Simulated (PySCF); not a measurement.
AlF4, SMILES [F][Al-]([F])([F])[F], charge -1.

Geometry optimised at PBE-D3(BJ)/def2-SVPD. The isomer is the one that the SMILES or the coordinates give; other isomers of the formula were not compared.

Two levels are set side by side: PBE/def2-SVPD (PySCF) and CAM-B3LYP/def2-SVPD (PySCF). Same geometry, gas phase. Differences are taken from unrounded values.

```
quantity                     CAM-B3LYP    PBE  PBE minus CAM-B3LYP
---------------------------  ---------  -----  -------------------
orbital gap (eV)                 11.48   6.91                -4.57
highest occupied level (eV)      -7.22  -3.56                 3.67
lowest empty level (eV)           4.25   3.35                -0.90
mean polarisability (bohr³)       28.6   31.9                  3.4
```

Without exact exchange PBE keeps part of each electron's self-repulsion, which lifts occupied levels and narrows the gap. The lowest empty level lies above zero in both, so it is an unbound state whose energy, and with it the gap, hangs on how diffuse the basis is. Loosely held outer electrons make PBE densities more polarisable. Differences between two approximate levels are no errors against the true value.

Rough cost on one machine, each run with all the roots and properties that it gave: CAM-B3LYP against PBE within a factor of 2.
